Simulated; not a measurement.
All-electron atom: Pu XIX in [Xe] 4f14 5d8. Calculated with a radial shooting solver on a logarithmic mesh with Libxc functionals: Dirac Kohn-Sham, BLYP, spin-unpolarised, spherical densities, finite nucleus; open shells fill j = l - 1/2 first; Fermi nuclear charge, rms radius 5.8948 fm.

Radial electron density D(r) = 4 pi r^2 rho(r):

| r (bohr) | D(r) (e/bohr) |
|---|---|
| 0.001046 | 27.26 |
| 0.001188 | 32.03 |
| 0.001362 | 37.84 |
| 0.00156 | 44.49 |
| 0.001787 | 52.01 |
| 0.002031 | 59.88 |
| 0.002327 | 69.08 |
| 0.002666 | 79.03 |
| 0.003055 | 89.57 |
| 0.003472 | 99.81 |
| 0.003977 | 110.7 |
| 0.004557 | 121.1 |
| 0.005221 | 130.6 |
| 0.005934 | 138.0 |
| 0.006798 | 143.8 |
| 0.007788 | 147.1 |
| 0.008923 | 147.4 |
| 0.01014 | 145.3 |
| 0.01162 | 140.9 |
| 0.01331 | 135.6 |
| 0.01525 | 131.0 |
| 0.01733 | 129.0 |
| 0.01986 | 131.0 |
| 0.02275 | 138.1 |
| 0.02607 | 149.7 |
| 0.02963 | 162.7 |
| 0.03394 | 175.3 |
| 0.03889 | 182.4 |
| 0.04455 | 181.1 |
| 0.05063 | 172.6 |
| 0.05801 | 159.8 |
| 0.06646 | 149.8 |
| 0.07614 | 148.9 |
| 0.08654 | 157.5 |
| 0.09915 | 171.0 |
| 0.1136 | 178.2 |
| 0.1301 | 170.4 |
| 0.1479 | 149.9 |
| 0.1695 | 125.1 |
| 0.1942 | 111.2 |
| 0.2224 | 114.1 |
| 0.2528 | 124.5 |
| 0.2896 | 128.8 |
| 0.3318 | 116.4 |
| 0.3802 | 90.96 |
| 0.4321 | 66.23 |
| 0.495 | 48.80 |
| 0.5672 | 41.32 |
| 0.6498 | 37.66 |
| 0.7385 | 32.34 |
| 0.8461 | 23.54 |
| 0.9694 | 14.03 |
| 1.111 | 6.696 |
| 1.262 | 2.678 |
| 1.446 | 0.7831 |
| 1.657 | 0.1714 |
| 1.898 | 0.02696 |
| 2.157 | 0.003264 |
| 2.472 | 0.0002203 |

D(r) has 4 maxima, at r = 0.00850, 0.0408, 0.115, 0.283 bohr, and minima at 0.0175, 0.0720, 0.202 bohr, inside which lie 2.08, 10.89, 30.17 electrons.

Cost: the run behind this needed 0.16 s of wall time on one thread (processor not recorded).
